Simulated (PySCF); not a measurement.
Isomers of C7H13 (doublet state), one GFN2-xTB conformer each. Single-point energies are computed at B3LYP/pcH-1 (PySCF, gas phase, no added dispersion term), electronic only. GFN2-xTB treats the open shell by occupation alone, and not every SCF solution was tested for stability.

```
             SMILES  GFN2-xTB relative energy (kJ/mol)
    CCC[C]1C[C@H]1C                               66.7
       CC/C=[C]\CCC                               87.9
[CH2][C@H](CC)C1CC1                               65.7
     [CH2]/C=C/CCCC                                0.0
```

Conformers: `[CH3:1][CH2:2][CH2:3][C:4]1[CH2:5][C@H:6]1[CH3:7]` (doublet state) with C1–C2–C3–C4 179°, C2–C3–C4–C5 159°; `[CH3:1][CH2:2]/[CH:3]=[C:4]\[CH2:5][CH2:6][CH3:7]` (doublet state) with C1–C2–C3–C4 120°, C3–C4–C5–C6 144°, C4–C5–C6–C7 63°; `[CH2:1][C@H:2]([CH2:3][CH3:4])[CH:5]1[CH2:6][CH2:7]1` (doublet state) with H–C1–C2–C3 -149° and 42°, C1–C2–C3–C4 65°, C1–C2–C5–C6 -84°; `[CH2:1]/[CH:2]=[CH:3]/[CH2:4][CH2:5][CH2:6][CH3:7]` (doublet state) with H–C1–C2–C3 180° and 0°, C2–C3–C4–C5 117°, C3–C4–C5–C6 179°, C4–C5–C6–C7 180°.

Question: What does B3LYP/pcH-1 give for the same structures?

Answer: 
```
             SMILES  B3LYP/pcH-1 E (Eh)  B3LYP/pcH-1 (kJ/mol)  GFN2-xTB (kJ/mol)  point group
     [CH2]/C=C/CCCC          -274.55058                   0.0                0.0           C1
       CC/C=[C]\CCC          -274.51378                  96.6               87.9           C1
[CH2][C@H](CC)C1CC1          -274.50900                 109.2               65.7           C1
    CCC[C]1C[C@H]1C          -274.50846                 110.6               66.7           C1
```

Both levels put the same isomer lowest; measured from each level's own lowest isomer, the values differ by up to 43.9 kJ/mol (CCC[C]1C[C@H]1C: 66.7 against 110.6). As drawn, the highest has a three-membered ring, which the lowest lacks. Neighbours under 21 kJ/mol apart (CC/C=[C]\CCC and [CH2][C@H](CC)C1CC1; [CH2][C@H](CC)C1CC1 and CCC[C]1C[C@H]1C) can change places with a better method, another conformer or zero-point energy.

Timing: 4 timed runs behind this (inputs of 20 atoms) needed 64 s to 2.8 min of wall time each, on one thread of various AMD EPYC, Arm Neoverse and Intel Xeon processors. The hosts were shared with other jobs, which can slow a run.
